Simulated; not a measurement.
Results of a calculation; reference values are marked as such.
Species: the curium ion Cm54+. Configuration: [Kr] 4d6 (the NIST ground configuration).

Code: a radial shooting solver on a logarithmic mesh with Libxc functionals. Model: scalar-relativistic Kohn-Sham, r2SCAN, spin-polarised, spherical densities, finite nucleus; open shells are filled with parallel spins first (spin-orbit coupling, left out, can overturn this in heavy ions); meta-GGA in the generalised Kohn-Sham scheme; Fermi nuclear charge, rms radius 5.8153 fm.

Energy parts (hartree):
part                       energy
total                 -29037.6662
kinetic                35159.1910
electron-nucleus      -69503.4578
Hartree                 5698.9263
exchange-correlation    -392.3256

Orbitals (lengths in bohr, moments of r in powers of bohr; r(90%) holds 90 % of the orbital's charge):
orbital  occ.  eigenvalue (hartree)  <1/r>       <r^4>  r(90%)      <r>
1s up       1             -4839.718  132.6   1.559e-07  0.0238  0.01280
1s down     1             -4839.717  132.6   1.558e-07  0.0238  0.01280
2s up       1             -1006.386  31.32  0.00002083  0.0841  0.05368
2s down     1             -1006.045  31.33  0.00002082  0.0840  0.05368
2p up       3             -842.4666  25.52  0.00001981  0.0829  0.05063
2p down     3             -842.1750  25.53  0.00001980  0.0829  0.05062
3s up       1             -333.3687  11.63   0.0007009   0.202   0.1373
3s down     1             -333.2888  11.63   0.0006994   0.201   0.1373
3p up       3             -287.8473  10.02   0.0008483   0.212   0.1420
3p down     3             -287.7429  10.02   0.0008454   0.212   0.1419
3d up       5             -251.7316  9.232   0.0006437   0.199   0.1291
3d down     5             -251.4887  9.229   0.0006425   0.199   0.1291
4s up       1             -151.9253  5.495     0.01059   0.394   0.2785
4s down     1             -151.1842  5.491     0.01062   0.395   0.2786
4p up       3             -135.4492  4.897     0.01344   0.419   0.2938
4p down     3             -134.7260  4.889     0.01351   0.420   0.2942
4d up       5             -121.0017  4.537     0.01397   0.426   0.2927
4d down     1             -120.2667  4.534     0.01405   0.426   0.2930

The highest occupied level is 4d down at -3272.6 eV. For comparison, the ionisation energy in NIST's Atomic Spectra Database is 3284 eV (theoretical). In exact Kohn-Sham theory the highest level is minus the ionisation energy, but local and semilocal functionals leave it too shallow, through self-interaction and a potential that decays too fast; potentials with the right tail come closer. The density falls to 0.001 e/bohr^3 at r = 0.82 bohr. The spin density at the nucleus is -105.4 e/bohr^3 (1s -11.8, 2s -282.6, 3s 129.1, 4s 59.9). Spin moment in Bohr magnetons: 4. The electron density at the nucleus is 9.643e+06 e/bohr^3 (large components only). Summed over all electrons, <r^2> = 1.753 bohr^2, which gives a Langevin (diamagnetic) susceptibility term of -1.39 x 10^-6 cm^3/mol.

Timing: the calculation behind this needed 0.17 s of wall time on one thread (processor not recorded).
